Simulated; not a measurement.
All-electron atom: Hs4+ in [Rn] 5f14 6d4 (the NIST ground configuration).

Method: Dirac Kohn-Sham, PBE, spin-unpolarised, spherical densities, point nucleus; open shells fill j = l - 1/2 first; computed with a radial shooting solver on a logarithmic mesh with Libxc functionals.

Energy parts (eV):
part                       energy
total                 -1169044.55
kinetic                1632957.11
electron-nucleus      -3201397.18
Hartree                 417175.49
exchange-correlation    -17779.97

Orbitals (lengths in bohr, moments of r in powers of bohr; <r^-3> diverges for s and p1/2; r(90%) holds 90 % of the orbital's charge):
orbital,occ.,eigenvalue (eV),<r>,r(90%),<r^-3>,small-component weight
1s1/2,2,-174538.8,0.01044,0.0198,-,1.90e-01
2s1/2,2,-34873.45,0.04296,0.0692,-,4.63e-02
2p1/2,2,-33744.16,0.03382,0.0589,-,4.65e-02
2p3/2,4,-24877.10,0.04655,0.0759,64330,3.59e-02
3s1/2,2,-9266.113,0.1134,0.169,-,1.62e-02
3p1/2,2,-8764.248,0.1055,0.161,-,1.61e-02
3p3/2,4,-6637.136,0.1282,0.193,17170,1.30e-02
3d3/2,4,-5917.431,0.1095,0.171,3103,1.29e-02
3d5/2,6,-5539.339,0.1158,0.179,2132,1.22e-02
4s1/2,2,-2615.146,0.2439,0.350,-,6.23e-03
4p1/2,2,-2381.269,0.2403,0.349,-,6.11e-03
4p3/2,4,-1784.324,0.2822,0.407,4943,4.91e-03
4d3/2,4,-1438.329,0.2742,0.405,867.3,4.68e-03
4d5/2,6,-1338.767,0.2856,0.420,575.4,4.43e-03
4f5/2,6,-883.6517,0.2655,0.405,154.5,4.08e-03
4f7/2,8,-854.8300,0.2709,0.412,140.9,3.97e-03
5s1/2,2,-679.4317,0.4868,0.686,-,2.29e-03
5p1/2,2,-579.1494,0.4978,0.706,-,2.18e-03
5p3/2,4,-413.7711,0.5825,0.826,1360,1.69e-03
5d3/2,4,-272.8142,0.6225,0.899,211.9,1.46e-03
5d5/2,6,-249.0710,0.6491,0.938,137.5,1.36e-03
5f5/2,6,-86.5689,0.7915,1.21,25.09,9.13e-04
5f7/2,8,-82.0706,0.8117,1.24,22.37,8.74e-04
6s1/2,2,-146.4473,1.023,1.44,-,6.31e-04
6p1/2,2,-113.0110,1.107,1.58,-,5.36e-04
6p3/2,4,-81.8654,1.340,1.91,240.1,3.66e-04
6d3/2,4,-45.1181,1.722,2.53,23.90,2.14e-04
6d5/2,0,-42.5060,1.810,2.65,14.99,1.93e-04

The highest occupied level is 6d3/2 at -45.118 eV. Summed over all electrons, <r^2> = 47.37 bohr^2, which gives a Langevin (diamagnetic) susceptibility term of -37.5 x 10^-6 cm^3/mol.

Run time: the run behind this needed 0.12 s of wall time on one thread (processor not recorded).
